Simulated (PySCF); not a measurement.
Ground-state electric properties of a mixed set of molecules.

All values: PBE0/def2-SVPD (PySCF) at GFN2-xTB geometries, gas phase, one conformer each. Core orbitals are frozen in the response; Δα² is half the sum of the squared differences of the principal polarisabilities.

Problem. Rank by HOMO energy, highest first.
A. `CO[Si@@H](S)CC=O`
B. `NC[SiH2]CC[SiH3]`
C. `CC[C@H](C#N)C(F)F`
D. `CC(C)N[SiH2][SiH3]`
E. `C(N)CC([SiH3])[SiH3]`
F. `CO/C=P\N1C=CC=C1`

Solution. F (-6.13 eV), B (-6.53 eV), D (-6.73 eV), E (-7.01 eV), A (-7.24 eV), C (-9.64 eV).

Problem. Rank by polarisability anisotropy Δα, lowest first.
A. `[CH3:1][O:2]/[CH:3]=[P:4]\[n:5]1[cH:6][cH:7][cH:8][cH:9]1` with C1–O2–C3–P4 176°, C3–P4–N5–C6 19°
B. `[CH3:1][CH:2]([CH3:3])[NH:4][SiH2:5][SiH3:6]` with C1–C2–N4–Si5 -89°, C2–N4–Si5–Si6 -175°
C. `[CH3:1][O:2][Si@@H:3]([SH:4])[CH2:5][CH:6]=[O:7]` with C1–O2–Si3–S4 50°, O2–Si3–S4–H 170°, O2–Si3–C5–C6 176°, Si3–C5–C6–O7 10°
D. `[NH2:1][CH2:2][SiH2:3][CH2:4][CH2:5][SiH3:6]` with H–N1–C2–Si3 59° and -59°, N1–C2–Si3–C4 56°, C2–Si3–C4–C5 59°, Si3–C4–C5–Si6 180°
E. `[CH3:1][NH:2][SiH2:3][CH2:4][CH2:5][SiH3:6]` with C1–N2–Si3–C4 179°, N2–Si3–C4–C5 -171°, Si3–C4–C5–Si6 180°
F. `[CH3:1][CH2:2][C@H:3]([C:4]#[N:5])[CH:6]([F:7])[F:8]` with C1–C2–C3–C4 -66°, C2–C3–C6–F7 51°

Solution. F (2.21 Å³), C (3.03 Å³), D (4.05 Å³), B (4.64 Å³), E (6.24 Å³), A (10.95 Å³).

All values together:

```json
{"SMILES": "CO/C=P\\n1cccc1", "formula": "C6H8NOP", "μ (D)": "3.26", "HOMO (eV)": "-6.13", "LUMO (eV)": "-1.19", "α (Å³)": "16.63", "Δα (Å³)": "10.95", "electrons": "74", "α per electron (Å³)": "0.225"}
{"SMILES": "CO[Si@@H](S)CC=O", "formula": "C3H8O2SSi", "μ (D)": "2.61", "HOMO (eV)": "-7.24", "LUMO (eV)": "-1.10", "α (Å³)": "12.99", "Δα (Å³)": "3.03", "electrons": "72", "α per electron (Å³)": "0.180"}
{"SMILES": "CC[C@H](C#N)C(F)F", "formula": "C5H7F2N", "μ (D)": "2.88", "HOMO (eV)": "-9.64", "LUMO (eV)": "0.18", "α (Å³)": "9.54", "Δα (Å³)": "2.21", "electrons": "62", "α per electron (Å³)": "0.154"}
{"SMILES": "CC(C)N[SiH2][SiH3]", "formula": "C3H13NSi2", "μ (D)": "1.26", "HOMO (eV)": "-6.73", "LUMO (eV)": "-0.09", "α (Å³)": "15.34", "Δα (Å³)": "4.64", "electrons": "66", "α per electron (Å³)": "0.232"}
{"SMILES": "CN[SiH2]CC[SiH3]", "formula": "C3H13NSi2", "μ (D)": "1.14", "HOMO (eV)": "-6.68", "LUMO (eV)": "0.34", "α (Å³)": "15.01", "Δα (Å³)": "6.24", "electrons": "66", "α per electron (Å³)": "0.227"}
{"SMILES": "NC[SiH2]CC[SiH3]", "formula": "C3H13NSi2", "μ (D)": "0.78", "HOMO (eV)": "-6.53", "LUMO (eV)": "0.12", "α (Å³)": "15.19", "Δα (Å³)": "4.05", "electrons": "66", "α per electron (Å³)": "0.230"}
{"SMILES": "NCCC([SiH3])[SiH3]", "formula": "C3H13NSi2", "μ (D)": "3.23", "HOMO (eV)": "-7.01", "LUMO (eV)": "0.31", "α (Å³)": "14.88", "Δα (Å³)": "2.72", "electrons": "66", "α per electron (Å³)": "0.225"}
{"SMILES": "C=C/C(=N\\C)C(F)F", "formula": "C5H7F2N", "μ (D)": "2.59", "HOMO (eV)": "-7.52", "LUMO (eV)": "-1.83", "α (Å³)": "10.83", "Δα (Å³)": "6.46", "electrons": "62", "α per electron (Å³)": "0.175"}
```

Conformers: `[CH3:1][O:2]/[CH:3]=[P:4]\[n:5]1[cH:6][cH:7][cH:8][cH:9]1` with C1–O2–C3–P4 176°, C3–P4–N5–C6 19°; `[CH3:1][O:2][Si@@H:3]([SH:4])[CH2:5][CH:6]=[O:7]` with C1–O2–Si3–S4 50°, O2–Si3–S4–H 170°, O2–Si3–C5–C6 176°, Si3–C5–C6–O7 10°; `[CH3:1][CH2:2][C@H:3]([C:4]#[N:5])[CH:6]([F:7])[F:8]` with C1–C2–C3–C4 -66°, C2–C3–C6–F7 51°; `[CH3:1][CH:2]([CH3:3])[NH:4][SiH2:5][SiH3:6]` with C1–C2–N4–Si5 -89°, C2–N4–Si5–Si6 -175°; `[CH3:1][NH:2][SiH2:3][CH2:4][CH2:5][SiH3:6]` with C1–N2–Si3–C4 179°, N2–Si3–C4–C5 -171°, Si3–C4–C5–Si6 180°; `[NH2:1][CH2:2][SiH2:3][CH2:4][CH2:5][SiH3:6]` with H–N1–C2–Si3 59° and -59°, N1–C2–Si3–C4 56°, C2–Si3–C4–C5 59°, Si3–C4–C5–Si6 180°; `[NH2:1][CH2:2][CH2:3][CH:4]([SiH3:5])[SiH3:6]` with H–N1–C2–C3 165° and -74°, N1–C2–C3–C4 -61°, C2–C3–C4–Si5 -75°; `[CH2:1]=[CH:2]/[C:3](=[N:4]\[CH3:5])[CH:6]([F:7])[F:8]` with C1–C2–C3–N4 180°, C2–C3–C6–F7 59°.

Problem. How closely does the mean polarisability follow the number of electrons in this set?

Solution. The correlation coefficient is 0.63; α per electron runs from 0.154 to 0.232 Å³.

Timing: 8 timed runs behind this (TDDFT PBE0/def2-SVPD; inputs of 15 to 19 atoms) needed 32 to 98 s of wall time each (median 58 s), on one thread of various Arm Neoverse and Intel Xeon processors (where recorded). Some hosts were shared with other jobs.
